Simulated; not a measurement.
Species: C₂H₄NO, SMILES `C[N+]C=O` (charge 1, multiplicity 1).

Q: Give a relaxed geometry from the program with B3LYP-D3(BJ)/def2-TZVP.

A: Several could match; the one computed here: the end point of this relaxation (other conformers can exist; outside a Z-matrix the atoms follow the SMILES, hydrogens last).
Cartesian coordinates (Å) in one orientation:
```xyz
8

C      1.027     0.111     0.124
N     -0.119    -0.332    -0.550
C     -1.394    -0.190    -0.130
O     -1.517     0.919    -0.629
H      1.511    -0.883     0.312
H      1.718     0.597    -0.571
H      0.866     0.634     1.065
H     -2.093    -0.856     0.379
```
